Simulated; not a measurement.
Values are calculated unless marked as measured or tabulated.
Ho+, 66 electrons, occupied as [Kr] 4d10 4f11 5s2 5p4 6s1 6p2 (not the ground configuration). Code: a radial shooting solver on a logarithmic mesh with Libxc functionals. Model: scalar-relativistic Kohn-Sham, LDA (Slater exchange, Perdew-Wang correlation), spin-polarised, spherical densities, point nucleus; open shells are filled with parallel spins first (spin-orbit coupling, left out, can overturn this in heavy ions).

Radial electron density D(r) = 4 pi r^2 rho(r):

| r (bohr) | D(r) (e/bohr) | spin D(r) |
|---|---|---|
| 0.002979 | 25.67 | 0.00172 |
| 0.003496 | 31.64 | 0.00215 |
| 0.004069 | 38.18 | 0.00265 |
| 0.004737 | 45.49 | 0.00326 |
| 0.005515 | 53.42 | 0.00402 |
| 0.006472 | 62.13 | 0.00502 |
| 0.007534 | 70.29 | 0.00626 |
| 0.008771 | 77.80 | 0.00792 |
| 0.01021 | 83.98 | 0.0102 |
| 0.01198 | 88.37 | 0.0138 |
| 0.01395 | 90.03 | 0.0187 |
| 0.01624 | 89.16 | 0.0258 |
| 0.01891 | 86.28 | 0.0358 |
| 0.02219 | 82.41 | 0.0502 |
| 0.02583 | 79.86 | 0.0675 |
| 0.03007 | 80.42 | 0.0875 |
| 0.035 | 85.49 | 0.107 |
| 0.04108 | 95.52 | 0.121 |
| 0.04782 | 107.2 | 0.122 |
| 0.05567 | 116.8 | 0.104 |
| 0.06481 | 120.1 | 0.0673 |
| 0.07606 | 114.9 | 0.0229 |
| 0.08854 | 104.0 | 0.00264 |
| 0.1031 | 93.87 | 0.0375 |
| 0.12 | 90.91 | 0.149 |
| 0.1408 | 97.12 | 0.336 |
| 0.1639 | 105.4 | 0.539 |
| 0.1908 | 105.7 | 0.739 |
| 0.2222 | 92.64 | 0.989 |
| 0.2607 | 70.09 | 1.46 |
| 0.3035 | 52.87 | 2.20 |
| 0.3534 | 48.18 | 3.14 |
| 0.4114 | 53.11 | 3.93 |
| 0.4827 | 57.48 | 4.20 |
| 0.562 | 53.31 | 3.90 |
| 0.6542 | 42.16 | 3.42 |
| 0.7616 | 29.85 | 3.19 |
| 0.8938 | 20.31 | 3.30 |
| 1.041 | 14.90 | 3.43 |
| 1.211 | 11.31 | 3.21 |
| 1.41 | 8.149 | 2.56 |
| 1.655 | 5.108 | 1.72 |
| 1.927 | 2.957 | 1.15 |
| 2.243 | 1.774 | 0.967 |
| 2.611 | 1.344 | 1.04 |
| 3.064 | 1.222 | 1.14 |
| 3.567 | 1.073 | 1.05 |
| 4.153 | 0.7966 | 0.792 |
| 4.834 | 0.4771 | 0.476 |
| 5.673 | 0.2144 | 0.214 |
| 6.604 | 0.07637 | 0.0764 |
| 7.689 | 0.02029 | 0.0203 |
| 8.951 | 0.003896 | 0.00390 |
| 10.5 | 0.0004635 | 0.000463 |

D(r) has 4 maxima, at r = 0.0143, 0.0638, 0.178, 0.487 bohr, and minima at 0.0273, 0.116, 0.345 bohr, inside which lie 1.93, 11.09, 29.51 electrons.

Timing: the calculation behind this took 0.46 s (wall time) on one thread (processor not recorded).
